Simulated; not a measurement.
The nuclear charge of neutral dubnium is varied continuously with 105 electrons held in [Rn] 5f14 6d3 7s2. All-electron calculation, Dirac Kohn-Sham, BLYP, spin-unpolarised, spherical densities, point nucleus; open shells fill j = l - 1/2 first. Program: a radial shooting solver on a logarithmic mesh with Libxc functionals. By the Hellmann-Feynman theorem dE/dZ = E(electron-nucleus)/Z, the electronic potential at the nucleus.

Z      E (hartree)  E(electron-nucleus)/Z (hartree)   HOMO  e(HOMO) (eV)  <r> HOMO (bohr)
104.8  -39590.2213                         -1020.33  6d3/2        -1.582            2.606
104.9  -39692.3587                         -1022.41  6d3/2        -2.305            2.538
105    -39794.7044                         -1024.50  6d3/2        -3.066            2.479
105.1  -39897.2589                         -1026.59  6d3/2        -3.861            2.426
105.2  -40000.0228                         -1028.69  6d3/2        -4.688            2.378
105.3  -40102.9965                         -1030.79  6d3/2        -5.543            2.334
105.4  -40206.1805                         -1032.89  6d3/2        -6.426            2.294
105.5  -40309.5753                         -1035.00  6d3/2        -7.335            2.257
105.6  -40413.1816                         -1037.12  6d3/2        -8.269            2.222
105.7  -40516.9998                         -1039.24  6d3/2        -9.227            2.190
105.8  -40621.0305                         -1041.37  6d3/2       -10.207            2.159
105.9  -40725.2742                         -1043.50  6d3/2       -11.209            2.131
106    -40829.7316                         -1045.64  6d3/2       -12.232            2.103

The central difference of E at Z = 105 is -1024.501 hartree, to compare with the third column; the second derivative is -20.9 hartree.

Time and hardware: 13 timed runs behind this took 0.31 to 0.34 s of wall time each (median 0.32 s), on one thread (processor not recorded).
